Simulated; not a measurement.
Basis sets compared for `CCCCCCCCCCCCCCCC[Si](Cl)(Cl)Cl`. Charge 0, multiplicity 1. Geometry PBE-D4/def2-SVP. The program on 2 threads of AMD EPYC 7R13 on a shared host and a share (18 GiB) of an NVIDIA H100 80GB HBM3; times are rough, and most runs start from earlier orbitals.

Cartesian coordinates in Å:
```
C 4.4068 -3.7769 4.9958
C 2.9770 -3.5606 5.4958
C 2.3418 -2.2585 4.9955
C 0.9050 -2.0443 5.4834
C 0.2830 -0.6965 5.0851
C 0.1965 -0.4171 3.5761
C -0.6404 -1.4325 2.7882
C -0.7461 -1.1446 1.2836
C -1.5036 0.1425 0.9280
C -1.7712 0.3332 -0.5720
C -0.5105 0.5198 -1.4267
C -0.7760 0.7139 -2.9270
C -1.4629 2.0372 -3.2910
C -1.7415 2.2247 -4.7892
C -0.4811 2.3620 -5.6526
C -0.7489 2.4987 -7.1617
Si -1.5446 4.0928 -7.7449
Cl -1.3194 4.2616 -9.7980
Cl -0.6253 5.7182 -6.8430
Cl -3.5746 4.1967 -7.3317
H 4.8387 -4.7255 5.3753
H 4.4447 -3.8128 3.8862
H 5.0762 -2.9519 5.3199
H 2.9644 -3.5679 6.6092
H 2.3384 -4.4186 5.1863
H 2.9714 -1.3956 5.3144
H 2.3693 -2.2505 3.8824
H 0.8863 -2.1271 6.5930
H 0.2676 -2.8809 5.1181
H 0.8658 0.1215 5.5646
H -0.7394 -0.6322 5.5204
H -0.2264 0.6011 3.4363
H 1.2196 -0.3734 3.1379
H -1.6642 -1.4809 3.2270
H -0.2092 -2.4484 2.9229
H 0.2794 -1.1135 0.8514
H -1.2547 -2.0019 0.7877
H -2.4763 0.1414 1.4695
H -0.9485 1.0283 1.3105
H -2.4421 1.2097 -0.7036
H -2.3421 -0.5436 -0.9571
H 0.1536 -0.3616 -1.2969
H 0.0680 1.3906 -1.0397
H -1.3961 -0.1332 -3.3020
H 0.1920 0.6387 -3.4686
H -2.4267 2.1165 -2.7437
H -0.8395 2.8851 -2.9244
H -2.3822 3.1220 -4.9269
H -2.3487 1.3679 -5.1624
H 0.1094 3.2383 -5.3045
H 0.1740 1.4771 -5.5024
H 0.2011 2.4422 -7.7373
H -1.3881 1.6688 -7.5372
```

Single mean-field runs in def2-SVP, def2-TZVP are fitted with def2-universal-jkfit.

Binding counts from free atoms (C triplet, Si triplet, Cl doublet, H doublet) in the same basis, without a counterpoise term.

```json
{"level": "HF/6-31G", "functions": "262", "energy (Eh)": "-2292.2440", "HOMO (eV)": "-11.62", "LUMO (eV)": "2.92", "binding per atom (eV)": "2.98", "wall time": "2.9 s"}
{"level": "PBE-D4/def2-SVP", "functions": "461", "energy (Eh)": "-2297.3214", "HOMO (eV)": "-6.98", "LUMO (eV)": "-0.67", "binding per atom (eV)": "4.28", "wall time": "4.6 s"}
{"level": "PBE0-D4/def2-SVP", "functions": "461", "energy (Eh)": "-2297.6003", "HOMO (eV)": "-8.36", "LUMO (eV)": "0.31", "binding per atom (eV)": "4.24", "wall time": "4.1 s"}
```

Estimate the rows for HF/def2-TZVP, PBE-D4/def2-TZVP (with forces), PBE0-D4/def2-TZVP.


| level | functions | energy (Eh) | HOMO (eV) | LUMO (eV) | binding per atom (eV) | wall time |
| --- | --- | --- | --- | --- | --- | --- |
| HF/def2-TZVP | 842 | -2292.9812 | -11.62 | 3.56 | 3.15 | 4 s |
| PBE-D4/def2-TZVP (with forces) | 842 | -2298.5723 | -7.05 | -1.07 | 4.24 | 8.5 s |
| PBE0-D4/def2-TZVP | 842 | -2298.8287 | -8.37 | -0.06 | 4.19 | 8 s |
